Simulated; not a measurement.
`C#[C][AlH][OH]` + `C=COCCCC` → `C=C[O][AlH][OH]` + `C#CCCCC`  (formal exchange of groups at the Al–C bond)

Calculated with an electronic-structure code (gas phase, PBE0-D4/def2-TZVP geometries, no zero-point term in ΔE). CCSD(T)/CBS adds triple-zeta CCSD(T) − MP2 to the extrapolated MP2 energy (def2 sets, frozen cores). DFT in def2-TZVPP. B3LYP here is the variant with VWN-RPA as its local correlation; programs differ in this. Each species was taken in one conformer, which may not be the lowest.

`C#[C][AlH][OH]`:

Cartesian coordinates in Å:
```
C -0.757 1.602 1.180
C -0.174 0.806 0.478
Al 0.759 -0.435 -0.628
O 0.065 -1.941 -0.955
H -1.269 2.305 1.798
H 2.160 -0.125 -1.262
H -0.784 -2.212 -0.610
```

`C=COCCCC`:

```xyz
19

C    -1.614    0.227    2.644
C    -2.009   -0.027    1.399
O    -1.349    0.211    0.255
C    -0.067    0.799    0.366
C     0.511    0.960   -1.020
C     0.677   -0.345   -1.790
C     1.628   -1.333   -1.135
H    -2.274   -0.032    3.460
H    -0.664    0.681    2.890
H    -2.972   -0.482    1.190
H     0.569    0.163    0.994
H    -0.155    1.773    0.864
H     1.483    1.456   -0.916
H    -0.131    1.642   -1.587
H    -0.305   -0.809   -1.918
H     1.037   -0.106   -2.796
H     1.254   -1.677   -0.168
H     1.766   -2.217   -1.761
H     2.614   -0.886   -0.971
```

`C=C[O][AlH][OH]`:

Cartesian coordinates in Å:
```
C -1.714 0.922 -0.294
C -0.445 1.068 -0.659
O 0.603 0.403 -0.148
Al 0.920 -1.203 0.314
O 2.355 -1.506 1.143
H -2.480 1.521 -0.766
H -2.016 0.218 0.474
H -0.163 1.792 -1.421
H -0.049 -2.385 -0.026
H 2.988 -0.831 1.383
```

`C#CCCCC`:

```xyz
16

C     0.532   -1.960    2.338
C     1.003   -1.249    1.493
C     1.555   -0.372    0.473
C     0.546    0.650   -0.054
C    -0.639    0.020   -0.765
C    -1.635    1.050   -1.267
H     0.120   -2.593    3.087
H     2.425    0.147    0.889
H     1.928   -0.983   -0.357
H     1.069    1.326   -0.739
H     0.190    1.263    0.780
H    -1.136   -0.677   -0.082
H    -0.275   -0.584   -1.605
H    -2.039    1.641   -0.441
H    -1.167    1.744   -1.971
H    -2.476    0.577   -1.778
```

```
             level  ΔE (kJ/mol)
            PBE-D4       -117.7
               PBE       -118.9
            r2SCAN       -120.6
             B3LYP       -124.4
SCS-MP2/def2-TZVPP       -121.8
     HF/def2-QZVPP       -127.4
      HF/CBS(def2)       -127.7
     MP2/CBS(def2)       -127.5
```

Question: What does CCSD(T)/CBS give? (Estimate.)

Answer: The calculation gave: -120.4 kJ/mol. The listed levels differ from it by 2.7, 1.5, -0.2, -4.0, -1.4, -7.0, -7.3, -7.1 kJ/mol.

Largest T1 diagnostic among the species: 0.014.

From PBE to PBE0 (25 % exact exchange), in def2-TZVPP and without D4, ΔE moves by −3.6 kJ/mol.

CCSD(T)/CBS has its own doubt, a few kJ/mol and more with outer-core shells, so smaller differences from it don't rank the levels.

Wall-clock times of runs on species here (7 to 19 atoms): PBE-D4/def2-TZVPP single point (4 runs), 2.6 to 11 s each on 2 to 4 threads, plus one NVIDIA H100 GPU for 2 of the runs; MP2/def2-QZVPP single point (4 runs), 6 to 22 s each on 2 to 4 threads, plus one NVIDIA H100 GPU for 2 of the runs; PBE0-D4/def2-TZVP relaxation (4 runs), 10 to 37 s each on 2 to 4 threads, plus one NVIDIA H100 GPU for 2 of the runs; PBE0-D4/def2-TZVP vibrational analysis (2 runs), 1.8 to 2.2 min each on 2 threads, plus one NVIDIA H100 GPU for one of the runs. They ran on various AMD EPYC, Arm Neoverse and Intel Xeon processors. The hosts and some GPUs were shared, so the times are rough. The program was a development build.
